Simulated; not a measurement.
Ni3+, 25 electrons, occupied as [Ar] 3d6.75 4d0.25 (fractional occupations, a model configuration). All-electron calculation, non-relativistic Kohn-Sham, PBE, spin-unpolarised, spherical densities, point nucleus. Program: a radial shooting solver on a logarithmic mesh with Libxc functionals.

Normalised radial functions P(r) = r R(r), r in bohr:

r              4s
0.004705   0.0493
0.006225   0.0624
0.008237   0.0778
0.01081    0.0945
0.01431    0.1122
0.01893    0.1279
0.02484    0.1372
0.03287    0.1344
0.04349    0.1113
0.05709    0.0622
0.07554   -0.0178
0.09995   -0.1176
0.1312    -0.2055
0.1736    -0.2388
0.2297    -0.1657
0.3015     0.0166
0.3989     0.2501
0.5278     0.3885
0.6927     0.3045
0.9166    -0.0175
1.213     -0.4357
1.592     -0.7285
2.106     -0.7629
2.787     -0.5439
3.658     -0.2632
4.84      -0.0764
6.404     -0.0117
8.405     -0.0009
11.12     0.0000

4s (empty): eigenvalue -34.448 eV, 3 radial nodes at r = 0.0715, 0.295, 0.905 bohr, <r> = 2.13 bohr, 90 % of the charge inside 3.10 bohr.

Timing: the run behind this took 0.09 s of wall time on one thread (processor not recorded).
